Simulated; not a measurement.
Reactions of `[NH2][GaH][SeH]`.

Computed with an electronic-structure code on PBE0-D4/def2-TZVP structures; ΔE is electronic, products minus reactants. CCSD(T)/CBS adds triple-zeta CCSD(T) − MP2 to the extrapolated MP2 energy (def2 sets, frozen cores). This one scheme is used for every species. Functionals use def2-TZVPP. For Ga, Se outer-core shells are correlated without core-valence functions, which leaves a few kJ/mol of doubt a bond. Scalar relativity is left out up to krypton. Each species was taken in one conformer, which may not be the lowest.

```
                                                                   reaction  CCSD(T)/CBS(def2) (kJ/mol)
`[NH2][GaH][SeH]` + `[Cl][AlH][Cl]` → `[Cl][Al]([Cl])[SeH]` + `[NH2][GaH2]`                           ?
             `[NH2][GaH][SeH]` + `C1=NCO1` → `[SeH]C1=NCO1` + `[NH2][GaH2]`                         143
                         `[NH2][GaH][SeH]` + PH₃ → `P[SeH]` + `[NH2][GaH2]`                           ?
                   `[NH2][GaH][SeH]` + `OPO` → `OP(O)[SeH]` + `[NH2][GaH2]`                          81
                      `[NH2][GaH][SeH]` + `CCl` → `Cl[CH2][GaH][SeH]` + NH₃                          57
                           `[NH2][GaH][SeH]` + H₂O → `[OH][GaH][SeH]` + NH₃                         -14
      `[NH2][GaH][SeH]` + `F[SiH](Cl)Cl` → `[F][GaH][SeH]` + `N[SiH](Cl)Cl`                          35
                         `[NH2][GaH][SeH]` + CH₃OH → `C[O][GaH][SeH]` + NH₃                         -14
                   `[NH2][GaH][SeH]` + `BBCl` → `ClBB[SeH]` + `[NH2][GaH2]`                           ?
                    `[NH2][GaH][SeH]` + `CCF` → `C[CH](F)[GaH][NH2]` + H₂Se                         138
```

(1) Fill in the missing values. (Best estimate.)

Largest T1 diagnostic: 0.015, for `C1=NCO1`.

Results:

(1) The program gave: `[NH2][GaH][SeH]` + `[Cl][AlH][Cl]` → `[Cl][Al]([Cl])[SeH]` + `[NH2][GaH2]`: -11.4 kJ/mol; `[NH2][GaH][SeH]` + PH₃ → `P[SeH]` + `[NH2][GaH2]`: +93.5 kJ/mol; `[NH2][GaH][SeH]` + `BBCl` → `ClBB[SeH]` + `[NH2][GaH2]`: +11.6 kJ/mol.

Wall-clock times of runs on species here (3 to 12 atoms): PBE0-D4/def2-TZVPP single point (25 runs), 0.2 to 7 s each on 2 to 4 threads; CCSD(T)/def2-TZVPP single point (25 runs), 0.3 s to 5.9 min each on 2 to 4 threads, plus one NVIDIA H100 GPU for 2 of the runs; PBE0-D4/def2-TZVP relaxation (25 runs), 0.8 to 93 s each on 2 to 4 threads; PBE0-D4/def2-TZVP vibrational analysis (22 runs), 0.8 s to 2.5 min each on 2 to 4 threads. They ran on various AMD EPYC, Arm Neoverse and Intel Xeon processors (where recorded). Some hosts and some GPUs were shared, and the program was a development build.
